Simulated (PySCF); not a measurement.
Ga(H)(OH)2(NH3) (GaH6NO2), SMILES N.[OH][GaH][OH] (of its parts, which are bonded in the computed structure), neutral, multiplicity 1. Atoms are numbered in the order given.

```xyz
10

Ga    -0.3042    -0.1342     0.2747
H     -1.4621    -1.1224     0.6495
O      1.3918    -0.3150     0.9429
H      1.4309    -0.5885     1.8697
O     -0.7314     1.5873    -0.1565
H     -0.0797     2.2075     0.2022
N      0.3793    -0.6388    -1.6596
H     -0.0397    -1.4321    -2.1489
H      1.3808    -0.8156    -1.5336
H      0.2620     0.2047    -2.2281
```

Geometry: TPSSh-D3(BJ)/def2-SVP. The structure was generated by enumeration; whether it is a known compound was not checked. One conformer was computed; it need not be the lowest.

These are TDDFT-PBE/def2-SVPD in PySCF values and carry that method's errors.

Vertical excitations. Gas-phase values at a fixed geometry.

Computed excitation energies, oscillator strengths and character:
| state | energy (eV) | λ (nm) | f | main pairs |
|---|---|---|---|---|
| S1 | 5.17 | 240 | 0.014 | HOMO→LUMO 89 % |
| S2 | 5.29 | 234 | 0.060 | HOMO−1→LUMO 88 % |
| S3 | 5.87 | 211 | 0.012 | HOMO−2→LUMO 56 %, HOMO→LUMO+1 36 % |
| S4 | 5.92 | 210 | 0.016 | HOMO−2→LUMO 39 %, HOMO→LUMO+1 30 %, HOMO−1→LUMO+1 28 % |
| S5 | 6.00 | 207 | 0.042 | HOMO−1→LUMO+1 64 %, HOMO→LUMO+1 29 % |
| S6 | 6.39 | 194 | 0.010 | HOMO−3→LUMO 93 % |
| S7 | 6.57 | 189 | 0.036 | HOMO→LUMO+2 73 %, HOMO−2→LUMO+1 20 % |
| S8 | 6.64 | 187 | 0.012 | HOMO−1→LUMO+2 72 %, HOMO−2→LUMO+1 17 % |
| S9 | 6.79 | 183 | 0.065 | HOMO−2→LUMO+1 52 %, HOMO−1→LUMO+2 20 %, HOMO→LUMO+3 10 %, HOMO→LUMO+2 9 % |
| S10 | 6.97 | 178 | 0.032 | HOMO→LUMO+3 84 % |
| T1 | 5.03 | 246 | 0 | HOMO→LUMO 98 % |
| T2 | 5.14 | 241 | 0 | HOMO−1→LUMO 97 % |
| T3 | 5.62 | 221 | 0 | HOMO→LUMO+1 94 % |
| T4 | 5.74 | 216 | 0 | HOMO−1→LUMO+1 93 % |
Triplets are in the Tamm–Dancoff approximation, which puts them higher than full response would, so one can lie above its singlet here.
